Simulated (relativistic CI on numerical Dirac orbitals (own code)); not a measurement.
# Charge states of polonium

Computed by Dirac-Coulomb-Breit CI, KLI orbitals optimised for each configuration, a model potential for QED, valence Slater integrals scaled by 0.9 (own radial code, finite nucleus).

Each species is treated in one configuration, given outside its closed core. Radial values are for the open shell of highest l, unscaled and averaged over j; ζ includes the Breit term. Labels give the leading LS character, summed over repeated terms.

```tsv
Ion	Configuration	Its lowest level	LS weight (%)	ζ (cm⁻¹)	Next level	E (cm⁻¹)	F² (cm⁻¹)	F⁴ (cm⁻¹)
Po²⁴⁺	4d¹⁰4f¹⁴	¹S0	100					
Po²⁵⁺	4d¹⁰4f¹³	²F°7/2	100	14070	²F°5/2	49380		
Po²⁶⁺	4d¹⁰4f¹²	³H6	97	14510	³F4	11084	260900	168800
Po²⁷⁺	4d¹⁰4f¹¹	⁴I°15/2	88	14950	J = 9/2 (mixed)	29255	265200	171800
Po²⁸⁺	4d¹⁰4f¹⁰	⁵I8	71	15400	J = 5 (mixed)	37936	269400	174800
Po²⁹⁺	4d¹⁰4f⁹	⁶H°15/2	58	15870	J = 9/2 (mixed)	25300	273600	177700
Po³⁰⁺	4d¹⁰4f⁸	⁷F6	53	16340	J = 4 (mixed)	14469	277800	180700
Po³¹⁺	4d¹⁰4f⁷	⁸S°7/2	53	16820	J = 7/2 (mixed)	50145	281900	183600
Po³²⁺	4d¹⁰4f⁶	J = 0 (mixed)	44	17310	J = 1 (mixed)	33595	286000	186400
Po³³⁺	4d¹⁰4f⁵	J = 5/2 (mixed)	36	17810	⁶H°7/2	36860	290100	189300
Po³⁴⁺	4d¹⁰4f⁴	⁵I4	60	18320	J = 2 (mixed)	41008	294100	192100
Po³⁵⁺	4d¹⁰4f³	⁴I°9/2	70	18840	J = 3/2 (mixed)	47816	298100	194900
Po³⁶⁺	4d¹⁰4f²	³H4	83	19370	³F2	27674	302100	197700
Po³⁷⁺	4d¹⁰4f	²F°5/2	100	19910	²F°7/2	69925		
Po³⁸⁺	4d¹⁰	¹S0	100					
Po³⁹⁺	4d⁹	²D5/2	100	107700	²D3/2	269730		
Po⁴⁰⁺	4d⁸	³F4	86	109400	J = 2 (mixed)	31192	277300	188700
Po⁴¹⁺	4d⁷	⁴F9/2	57	111100	J = 3/2 (mixed)	44432	279000	190000
Po⁴²⁺	4d⁶	J = 4 (mixed)	41	112800	J = 2 (mixed)	27833	280800	191200
Po⁴³⁺	4d⁵	J = 5/2 (mixed)	26	114600	J = 5/2 (mixed)	235100	282500	192400
Po⁴⁴⁺	4d⁴	³P0	61	116400	⁵D1	255540	284200	193600
Po⁴⁵⁺	4d³	J = 3/2 (mixed)	43	118200	⁴F5/2	261900	285900	194800
Po⁴⁶⁺	4d²	³F2	73	120000	³P0	80470	287500	196000
Po⁴⁷⁺	4d	²D3/2	100	121800	²D5/2	305210
```

Time and hardware: 24 timed runs behind this took 0.05 to 0.12 s of wall time each (median 0.07 s), on one thread (processor not recorded).
